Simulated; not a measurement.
Hs+, 107 electrons, occupied as [Rn] 5f14 6d5 7s2 (the NIST ground configuration).

Calculated with a radial shooting solver on a logarithmic mesh with Libxc functionals: non-relativistic Kohn-Sham, PBE, spin-polarised, spherical densities, point nucleus; open shells are filled with parallel spins first (spin-orbit coupling, left out, can overturn this in heavy ions); relativity is left out, which matters for an element this heavy.

Energy parts (hartree):
| part | energy |
|---|---|
| total | -37558.8341 |
| kinetic | 37552.4787 |
| electron-nucleus | -89034.7439 |
| Hartree | 14489.6776 |
| exchange-correlation | -566.2466 |

Orbitals (lengths in bohr, moments of r in powers of bohr; r(90%) holds 90 % of the orbital's charge):
| orbital | occ. | eigenvalue (hartree) | r(90%) | <1/r> |
|---|---|---|---|---|
| 1s up | 1 | -5150.839 | 0.0248 | 107.4 |
| 1s down | 1 | -5150.839 | 0.0248 | 107.4 |
| 2s up | 1 | -923.3093 | 0.0890 | 25.65 |
| 2s down | 1 | -923.3023 | 0.0890 | 25.65 |
| 2p up | 3 | -898.0940 | 0.0788 | 25.71 |
| 2p down | 3 | -898.0886 | 0.0788 | 25.71 |
| 3s up | 1 | -245.7260 | 0.208 | 10.25 |
| 3s down | 1 | -245.7234 | 0.208 | 10.25 |
| 3p up | 3 | -232.9417 | 0.201 | 10.22 |
| 3p down | 3 | -232.9393 | 0.201 | 10.22 |
| 3d up | 5 | -209.0436 | 0.179 | 10.19 |
| 3d down | 5 | -209.0395 | 0.179 | 10.19 |
| 4s up | 1 | -67.89617 | 0.421 | 4.792 |
| 4s down | 1 | -67.89232 | 0.421 | 4.792 |
| 4p up | 3 | -61.65881 | 0.421 | 4.725 |
| 4p down | 3 | -61.65459 | 0.421 | 4.725 |
| 4d up | 5 | -49.94149 | 0.419 | 4.598 |
| 4d down | 5 | -49.93623 | 0.419 | 4.598 |
| 4f up | 7 | -33.45347 | 0.401 | 4.413 |
| 4f down | 7 | -33.44848 | 0.401 | 4.413 |
| 5s up | 1 | -16.14830 | 0.823 | 2.338 |
| 5s down | 1 | -16.13891 | 0.823 | 2.337 |
| 5p up | 3 | -13.47643 | 0.852 | 2.253 |
| 5p down | 3 | -13.46716 | 0.852 | 2.253 |
| 5d up | 5 | -8.65051 | 0.925 | 2.070 |
| 5d down | 5 | -8.64044 | 0.924 | 2.071 |
| 5f up | 7 | -2.60836 | 1.16 | 1.697 |
| 5f down | 7 | -2.58898 | 1.15 | 1.703 |
| 6s up | 1 | -2.75686 | 1.79 | 1.020 |
| 6s down | 1 | -2.66742 | 1.78 | 1.031 |
| 6p up | 3 | -1.93383 | 1.99 | 0.9247 |
| 6p down | 3 | -1.83198 | 1.98 | 0.9346 |
| 6d up | 5 | -0.69279 | 2.74 | 0.6925 |
| 6d down | 0 | -0.58166 | 2.85 | 0.6837 |
| 7s up | 1 | -0.44187 | 4.58 | 0.3917 |
| 7s down | 1 | -0.39602 | 4.83 | 0.3685 |

The highest occupied level is 7s down at -10.776 eV. The configuration is held as typed, so some empty levels lie below it. The spin density at the nucleus is -0.945 e/bohr^3 (1s -0.037, 2s -0.155, 3s -0.214, 4s 0.003, 5s 0.532, 6s -5.195, 7s 4.122). The electron density at the nucleus is 9.141e+05 e/bohr^3. Virial ratio -V/T = 2.00017.

The calculation behind this needed 0.53 s of wall time on one thread (processor not recorded).
